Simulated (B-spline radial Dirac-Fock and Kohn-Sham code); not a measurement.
**Auger decay of the L1 hole in Cm⁺**

System: curium as Cm⁺, [Rn] 5f7 7s2.

Calculated with a B-spline atomic structure program, using independent-particle rates on relativistic LDA orbitals of the hole state (multipoles up to L = 3, Coulomb Auger matrix elements, transition energies from Dirac-Fock). Kinetic energies are configuration averages from the vacuum level; the two-hole energies are estimated from single-hole states.

| transition | kinetic energy (eV) | width (meV) | share (%) |
| --- | --- | --- | --- |
| L1-L2N6 | 329.4 | 199 | 1.4 |
| L1-L2N7 | 344.3 | 266 | 1.9 |
| L1-L2O1 | 445.5 | 89.3 | 0.6 |
| L1-L3M3 | 575.7 | 432 | 3.1 |
| L1-L3M4 | 1172.6 | 3410 | 24.7 |
| L1-L3M5 | 1400.4 | 4090 | 29.6 |
| L1-L3N1 | 3796.2 | 252 | 1.8 |
| L1-L3N2 | 3976.2 | 101 | 0.7 |
| L1-L3N3 | 4280.3 | 117 | 0.8 |
| L1-L3N4 | 4567.0 | 544 | 3.9 |
| L1-L3N5 | 4624.0 | 635 | 4.6 |
| L1-L3N6 | 5011.1 | 341 | 2.5 |
| L1-L3N7 | 5026.1 | 405 | 2.9 |
| L1-L3O4 | 5393.3 | 108 | 0.8 |
| L1-L3O5 | 5405.1 | 124 | 0.9 |
| L1-M1M1 | 11723.0 | 85.6 | 0.6 |
| L1-M1M2 | 12136.3 | 181 | 1.3 |
| L1-M1M3 | 13244.4 | 251 | 1.8 |
| L1-M1M4 | 13845.1 | 182 | 1.3 |
| L1-M1M5 | 14062.5 | 212 | 1.5 |
| L1-M2M5 | 14453.9 | 91.5 | 0.7 |
| L1-M4M5 | 16170.0 | 284 | 2.1 |
| L1-M5M5 | 16389.3 | 72.2 | 0.5 |
| L1-M1N3 | 16910.4 | 66.1 | 0.5 |

Coster-Kronig rates are the weakest part of this model and often come out 1.5 to 2.5 times too large. The listed channels hold 91 % of the non-radiative rate. Summed by principal shells, of 13.8 eV in all: LLM 57.4 %, LLN 20.7 %, LMM 10.3 %, LLO 4.7 %, LMN 4.6 %, LMO 1.0 %.
